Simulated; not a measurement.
The gradient vanishes at this geometry of MoH6 (point group Oh).

```xyz
7

Mo     0.0000     0.0000     0.0000
H      0.0000     0.0000     1.8199
H      0.0000     0.0000    -1.8199
H      1.8199     0.0000     0.0000
H      0.0000     1.8199     0.0000
H     -1.8199     0.0000     0.0000
H      0.0000    -1.8199     0.0000
```
Charge 0, spin multiplicity 1.

Question: Is this stationary point a minimum or a saddle point for PBE/def2-TZVP with def2 ECPs, restricted? Give the evidence from the Hessian.

Answer: Saddle of order 6. Modes (cm⁻¹): 6020i, 6020i, 6020i, 2403i, 2403i, 2403i (the lowest ones). The lowest imaginary mode is triply degenerate and moves the hydrogens at right angles to their bonds. Stepping along one of its components and relaxing lowers the energy by 175.0 kcal/mol: the bonds are kept, in a shape that is six-coordinate with largest angles of 117° and 117° (that point against this one: H–Mo 1.64/1.69 against 1.82 Å; sorted bond angles differing by up to 63°), and the point group is then C3v (minimum). At the first point: An imaginary wavenumber of thousands of cm⁻¹ is too large for a motion of nuclei on one smooth surface; it usually comes from a determinant near an instability or a crossing of states.
